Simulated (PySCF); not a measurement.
Someone meant to run PySCF with HF/pcseg-1 on H3O4P, charge +1, doublet, geometry from GFN2-xTB (a state made from the parent by changing its charge; the spin is typed, not shown lowest).

The PySCF input:
```python
from pyscf import gto, scf

mol = gto.M(
    atom='''
O     0.55814578   -0.02700623    1.43186500
P     0.03629486   -0.00440255   -0.02789199
O     1.18785255   -0.00996857   -1.02294257
O    -0.88842197   -1.23250661   -0.22887002
O    -0.81945203    1.27794622   -0.21975107
H     1.07106634    0.70716323    1.78789820
H    -0.58327182   -2.12471889   -0.03059803
H    -1.33721196    1.41587556   -1.02133093
''',
    basis='pcseg-1',
    charge=1,
    spin=2,
    verbose=4,
)

mf = scf.UHF(mol)
mf.kernel()
```

Output, abridged:

```
Traceback (most recent call last):
  File "input.py", line 3, in <module>
  File "site-packages/pyscf/gto/mole.py", line 119, in M
  File "site-packages/pyscf/gto/mole.py", line 2604, in build
  File "site-packages/pyscf/gto/mole.py", line 2392, in nelec
RuntimeError: Electron number 49 and spin 2 are not consistent
Note mol.spin = 2S = Nalpha - Nbeta, not 2S+1
```

### Question
Diagnose this run.

### Answer
spin was given the multiplicity 2S+1, but PySCF reads 2S. The program stops before any SCF cycle: `RuntimeError: Electron number 49 and spin 2 are not consistent`. Mend: spin=1.
```diff
     charge=1,
-    spin=2,
+    spin=1,
 )
```
The mended run converges to -641.58665 Eh.
